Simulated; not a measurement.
The numbers below are computed, except where a source is named.
Sn2+, configuration [Kr] 4d10 5s2. Level of theory: scalar-relativistic Kohn-Sham, exchange-only PBE, spin-polarised, spherical densities, finite nucleus; Fermi nuclear charge, rms radius 4.6519 fm (a radial shooting solver on a logarithmic mesh with Libxc functionals).

Unscreened Slater integrals over Kohn-Sham orbitals (cm^-1). They are taken over the spin-up orbitals. Empty in this configuration: 5p.

F0(5s,5s): 88253
F0(5s,4d): 107840
G2(5s,4d): 15205
F0(5s,4p): 110720
G1(5s,4p): 7241.2
F0(5s,4s): 111600
G0(5s,4s): 4864.9
F0(5s,5p): 78979
G1(5s,5p): 51556
F0(4d,4d): 181810
F2(4d,4d): 90991
F4(4d,4d): 59804
F0(4d,4p): 199410
F2(4d,4p): 99726
G1(4d,4p): 126420
G3(4d,4p): 77682
F0(4d,4s): 205420
G2(4d,4s): 94746
F0(4d,5p): 90895
F2(4d,5p): 24515
G1(4d,5p): 8729.9
G3(4d,5p): 7617.6
F0(4p,4p): 222900
F2(4p,4p): 116850
F0(4p,4s): 231310
G1(4p,4s): 157140
F0(4p,5p): 92669
F2(4p,5p): 19523
G0(4p,5p): 3713.8
G2(4p,5p): 4713.9
F0(4s,4s): 240890
F0(4s,5p): 93239
G1(4s,5p): 5023.0
F0(5p,5p): 72494
F2(5p,5p): 39073

Time and hardware: the run behind this needed 0.21 s of wall time on one thread (processor not recorded).
